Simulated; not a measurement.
Harmonic frequencies (cm⁻¹) at PBE0-D4/def2-TZVP from the program: 114, 160, 222, 243, 275, 356, 434, 447, 481, 518, 639, 674, 748, 846, 864, 878, 889, 935, 953, 1355, 1577, 2228, 2248, 3108, 3186, 3602, 3701.

Each molecule was computed in one conformer, which needn't be the lowest.

(1) Which molecule is it?
A. `CN1[SiH2][SiH]1F`
B. `N[Si]1(F)C[SiH2]1`
C. `CBCO`
D. `F[SiH]1C[SiH2]N1`

## Answers

(1) B.

Wall-clock times of runs on species here: PBE0-D4/def2-TZVP vibrational analysis (4 runs), 54 s to 4.2 min each. They ran on 2 to 4 threads of various AMD EPYC and Arm Neoverse processors (where recorded). Some shared hosts; development build.
